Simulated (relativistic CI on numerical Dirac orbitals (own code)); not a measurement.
**Electric-dipole transitions in Mt¹⁰⁰⁺**

These numbers are calculated, not measured: Dirac-Coulomb-Breit CI, separate exchange-only KLI orbitals for each configuration, a model potential for QED, unscaled Slater integrals (own radial code, finite nucleus).

Configurations in the expansion (outside the closed core 1s2): 2s2.2p5, 2s.2p6, 2s2.2p4.3s, 2s2.2p4.3p, 2s2.2p4.3d, 2p6.3s, 2p6.3p, 2s.2p5.3s, 2p6.3d, 2s2.2p4.4s, 2s.2p5.3p, 2s2.2p4.4p, 2s2.2p3.3s2, 2s2.2p4.4d, 2s.2p5.3d, 2s2.2p4.4f. Levels of other configurations are missing.

```csv
λ vac (Å),Lower,Upper,A (s⁻¹),E lower (10³ cm⁻¹),E upper (10³ cm⁻¹)
0.4072,2s2.2p5 2P°_3/2 [1],2s2.2p4.3d 2D_3/2 [89],1.05e+16,0,245606
0.4073,2s2.2p5 2P°_3/2 [1],2s2.2p4.3d 2F_5/2 [88],7.20e+15,0,245528
0.4073,2s2.2p5 2P°_3/2 [1],2s2.2p4.3d 2P_1/2 [87],1.03e+16,0,245511
0.4076,2s2.2p5 2P°_3/2 [1],2s2.2p4.3d 4F_5/2 [86],3.25e+15,0,245318
0.4381,2s2.2p5 2P°_3/2 [1],2s2.2p4.4d 2D_5/2 [59],3.48e+15,0,228239
0.4396,2s2.2p5 2P°_3/2 [1],2s.2p5.3p 2D_5/2 [54],2.89e+15,0,227460
0.5756,2s2.2p5 2P°_1/2 [2],2s2.2p4.3d 2P_1/2 [101],1.44e+16,76374,250114
0.5756,2s2.2p5 2P°_3/2 [1],2s2.2p4.3d 2D_5/2 [25],4.46e+15,0,173727
0.5757,2s2.2p5 2P°_1/2 [2],2s2.2p4.3d 2D_3/2 [100],1.43e+16,76374,250087
0.5758,2s.2p6 2S_1/2 [3],2s.2p5.3d 2P°_3/2 [119],1.01e+16,83497,257155
0.5776,2s2.2p5 2P°_3/2 [1],2s2.2p4.3d 2P_3/2 [24],1.00e+16,0,173135
0.5776,2s2.2p5 2P°_3/2 [1],2s2.2p4.3d 2D_5/2 [23],9.16e+15,0,173125
0.5790,2s.2p6 2S_1/2 [3],2s.2p5.3d 2P°_1/2 [116],1.44e+16,83497,256216
0.5800,2s.2p6 2S_1/2 [3],2s.2p5.3d 2D°_3/2 [115],4.50e+15,83497,255918
0.7006,2s2.2p5 2P°_3/2 [1],2s2.2p4.3s 2P_3/2 [5],1.85e+15,0,142728
1.1842,2s2.2p4.3s 4P_5/2 [4],2s.2p5.3s 2P°_3/2 [52],8.33e+14,142564,227011
1.1869,2s2.2p4.3d 4F_9/2 [20],2s.2p5.3d 2F°_7/2 [117],8.89e+14,172622,256874
1.1872,2s2.2p4.3p 4D°_7/2 [10],2s.2p5.3p 2D_5/2 [102],9.39e+14,166516,250744
1.1877,2s2.2p4.3d 2F_7/2 [15],2s.2p5.3d 2F°_5/2 [109],9.80e+14,168410,252607
1.1883,2s2.2p4.3p 2D°_5/2 [7],2s.2p5.3p 2D_3/2 [67],1.02e+15,144602,228755
1.1977,2s2.2p5 2P°_3/2 [1],2s.2p6 2S_1/2 [3],1.36e+15,0,83497
1.2086,2s2.2p4.3s 4P_5/2 [4],2s.2p5.3s 4P°_5/2 [40],6.19e+14,142564,225306
1.6251,2s2.2p4.3p 4D°_7/2 [10],2s2.2p4.4d 4F_9/2 [56],7.12e+14,166516,228052
1.6253,2s2.2p4.3p 2D°_5/2 [11],2s2.2p4.4d 2F_7/2 [57],5.51e+14,166529,228057
1.6285,2s2.2p4.3p 2P°_3/2 [14],2s2.2p4.4d 2D_5/2 [68],6.34e+14,167641,229048
1.6670,2s2.2p4.3d 2F_7/2 [15],2s2.2p4.4f 2G°_9/2 [61],1.45e+15,168410,228399
1.6674,2s2.2p4.3d 4D_5/2 [16],2s2.2p4.4f 2F°_5/2 [63],6.02e+14,168452,228426
1.6676,2s2.2p4.3d 2D_3/2 [19],2s2.2p4.4f 2F°_5/2 [74],1.33e+15,169383,229350
1.6677,2s2.2p4.3d 4D_5/2 [16],2s2.2p4.4f 2G°_7/2 [62],1.11e+15,168452,228413
1.6678,2s2.2p4.3d 4D_3/2 [17],2s2.2p4.4f 2F°_5/2 [63],8.06e+14,168468,228426
1.7666,2s2.2p4.3d 4F_9/2 [20],2s2.2p4.4f 4G°_11/2 [69],1.45e+15,172622,229228
1.7667,2s2.2p4.3d 2F_7/2 [21],2s2.2p4.4f 2G°_9/2 [70],1.26e+15,172633,229235
1.7715,2s2.2p4.3d 2D_5/2 [25],2s2.2p4.4f 2F°_7/2 [75],1.43e+15,173727,230176
1.7720,2s2.2p4.3d 2P_1/2 [22],2s2.2p4.4f 2D°_3/2 [72],9.55e+14,172833,229267
1.7814,2s2.2p4.3d 2D_5/2 [23],2s2.2p4.4f 2F°_7/2 [71],1.09e+15,173125,229262
1.7814,2s2.2p4.3d 2P_3/2 [24],2s2.2p4.4f 2D°_5/2 [73],9.05e+14,173135,229270
2.0316,2s2.2p4.3p 4D°_7/2 [10],2s2.2p4.4s 4P_5/2 [26],3.08e+14,166516,215738
4.0778,2s2.2p4.3s 2P_3/2 [5],2s2.2p4.3p 2P°_3/2 [13],7.99e+13,142728,167251
4.1499,2s2.2p4.3s 2S_1/2 [6],2s2.2p4.3p 2P°_3/2 [14],9.42e+13,143545,167641
4.1726,2s2.2p4.3s 4P_5/2 [4],2s2.2p4.3p 2D°_5/2 [11],5.58e+13,142564,166529
4.1749,2s2.2p4.3s 4P_5/2 [4],2s2.2p4.3p 4D°_7/2 [10],1.05e+14,142564,166516
4.2003,2s2.2p4.3p 2D°_5/2 [7],2s2.2p4.3d 2F_7/2 [15],7.59e+13,144602,168410
4.2015,2s2.2p4.3s 2P_3/2 [5],2s2.2p4.3p 2D°_5/2 [11],4.83e+13,142728,166529
10.224,2s2.2p4.4s 4P_5/2 [26],2s2.2p4.4p 4D°_7/2 [42],2.48e+13,215738,225519
10.331,2s2.2p4.4p 2D°_5/2 [28],2s2.2p4.4d 2F_7/2 [46],2.17e+13,216551,226231
```

Terms are leading LS components. Brackets give the number of a level in order of energy, since labels repeat. The list gives strong lines, with weight on those to low levels, without lines whose two gauges differ by over a factor of 2.5, among the lowest 130 of 205 levels, so that lines to higher ones, which can be the strongest, are missing. Levels whose partners in the same complex of configurations lie outside the list can be far off, and so can their lines. Rates are taken at the computed energies, electric ones in the length gauge.

At this charge energies of transitions that change n are usually good to better than 1 %, and those within a shell (Δn = 0) to a few per cent.

LS names give the leading component of a level, which can be under half, so a name can repeat, a term be missing and a line seem to break the LS rules.

Time and hardware: the calculation behind this took 0.44 s of wall time on one thread (processor not recorded).
